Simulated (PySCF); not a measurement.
Positional isomers: pyridine boryl. Gas-phase values, no solvent. One relaxed conformer stands for each flexible species; it need not be the lowest. Strings in code marks are SMILES.

Computed with PBE-D3(BJ)/def2-TZVP // B3LYP-D3(BJ)/def2-SVP run with PySCF. All candidates: neutral, multiplicity 1. Excitations are Tamm–Dancoff values on a coarser integration grid. The basis has no diffuse functions, so Rydberg states are missing or too high.

```json
{
 "S1 excitation (TDA)": "2.84 eV",
 "T1 excitation (TDA)": "2.73 eV",
 "HOMO–LUMO gap": "2.81 eV"
}
```

Task: Name which member has these values.
A. `Bc1ccccn1`
B. `Bc1ccncc1`
C. `Bc1cccnc1`

Result: C, `Bc1cccnc1`. The others give `Bc1ccncc1`: 2.78 eV, 2.42 eV, 2.61 eV; `Bc1ccccn1`: 2.73 eV, 2.41 eV, 2.60 eV
